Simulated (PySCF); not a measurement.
Two species compared at the same levels of theory.

First species: C7H13FO.
Structure used (PBE0-D3(BJ)/def2-SVP), in Å, numbered top down from 1:
```
atom  x, y, z in Å
C1    -1.4306   -0.8829    0.8193
C2    -0.7204    0.0074   -0.2036
C3    -1.7536    0.9099   -0.8811
C4    -0.0498   -0.8701   -1.2633
C5     0.3024    0.9194    0.5033
C6     1.5121    0.2218    1.1093
C7     2.6460    0.0279    0.1504
O8     2.8527    0.5870   -0.8722
F9     3.5149   -0.8867    0.6110
H10   -1.9465   -0.2796    1.5835
H11   -0.7306   -1.5574    1.3376
H12   -2.1848   -1.5162    0.3264
H13   -2.5349    0.3128   -1.3772
H14   -2.2480    1.5684   -0.1489
H15   -1.2812    1.5482   -1.6443
H16    0.6579   -1.5879   -0.8175
H17   -0.8058   -1.4617   -1.8032
H18    0.5028   -0.2657   -1.9977
H19   -0.2258    1.4714    1.2973
H20    0.6677    1.6737   -0.2124
H21    1.9367    0.8207    1.9345
H22    1.2693   -0.7516    1.5621
```

Second species: Zr(C5H4NH2)Cl3, C5H6Cl3NZr (singlet state).
SMILES: `N[c-]12->[Zr+]345([Cl])([Cl])([Cl])<-[cH]([cH]->3[cH]->41)[cH]->52`

Levels: B3LYP/def2-SVPD for HOMO energy, LUMO energy, HOMO–LUMO gap and static isotropic polarisability; TDDFT B3LYP/def2-SVPD for lowest singlet excitation; TDA B3LYP/def2-SVPD for lowest triplet excitation (Tamm–Dancoff). Geometries: PBE0-D3(BJ)/def2-SVP. Each species is one conformer at its optimised geometry, gas phase (atoms past krypton carry core potentials, spin–orbit coupling is left out); the electronic structure was computed with PySCF and density fitting.

The conformers computed, where there is a choice (atom-mapped SMILES and torsion angles):
- `[CH3:1][C:2]([CH3:3])([CH3:4])[CH2:5][CH2:6][C:7](=[O:8])[F:9]`: C1–C2–C5–C6 68°, C2–C5–C6–C7 87°, C5–C6–C7–O8 19°

Values for the first species:

```
HOMO energy                              : -8.68 eV
LUMO energy                              : -0.80 eV
HOMO–LUMO gap                            : 7.88 eV
Lowest singlet excitation                : 6.02 eV
Lowest triplet excitation (Tamm–Dancoff) : 5.46 eV
Static isotropic polarisability          : 88.4 au
```

(1) Estimate the same properties for the second species, and the change in each.

Answers

(1) 
```tsv
property	first	second	second less first
HOMO energy	-8.68 eV	-6.70 eV	+1.98 eV
LUMO energy	-0.80 eV	-2.20 eV	-1.40 eV
HOMO–LUMO gap	7.88 eV	4.50 eV	-3.38 eV
lowest singlet excitation	6.02 eV	3.55 eV	-2.47 eV
lowest triplet excitation (Tamm–Dancoff)	5.46 eV	3.25 eV	-2.21 eV
static isotropic polarisability	88.4 au	144.2 au	+55.8 au
```

On the first: The principal polarisabilities are 81.3, 87.6 and 96.1 au; their mean is the isotropic value. The 10 singlets span 6.02 to 8.47 eV, and their oscillator strengths add up to 0.17.

On the second: The vertical singlet–triplet gap S1 − T1 is 0.30 eV (TDDFT singlet less Tamm–Dancoff triplet; S1: HOMO→LUMO, weight 0.98; T1: HOMO→LUMO, weight 0.98). In wavenumbers S1 is 28600 cm⁻¹ (1 eV = 8065.54 cm⁻¹). Atoms past krypton carry effective core potentials; spin–orbit coupling is left out.

Of two timed runs behind this (TDDFT B3LYP/def2-SVPD; inputs of 16 to 22 atoms), the shorter took 7.7 min of wall time and the longer 8.7 min, on one thread of Arm Neoverse V1 or Arm Neoverse V2. The hosts were shared, so the times are rough.
